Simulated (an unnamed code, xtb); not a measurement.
System: sum formula CaO₂H₂, net charge 0, singlet state. SMILES: [OH][Ca][OH]

Atoms: Ca1, O2, O3, H4, H5. Bonds: Ca1-O2, Ca1-O3, O2-H4, O3-H5.

Optimised bond lengths (Å) and angles (degrees) at several levels: GFN-FF with xtb; SVWN5/def2-TZVP with the unnamed code; PBE0/def2-TZVP with the unnamed code. Each optimisation started from a linear (D∞h) geometry and kept that symmetry, so the angles are set by symmetry and only the bond lengths were relaxed. These optimisations alone do not show whether the linear form is a minimum or a saddle point towards bending.

```csv
coordinate,GFN-FF,SVWN5/def2-TZVP,PBE0/def2-TZVP
Ca1-O2,2.037,2.006,2.028
O2-H4,0.975,0.965,0.952
O2-Ca1-O3,180.0,180.0,180.0
Ca1-O2-H4,180.0,180.0,180.0
```
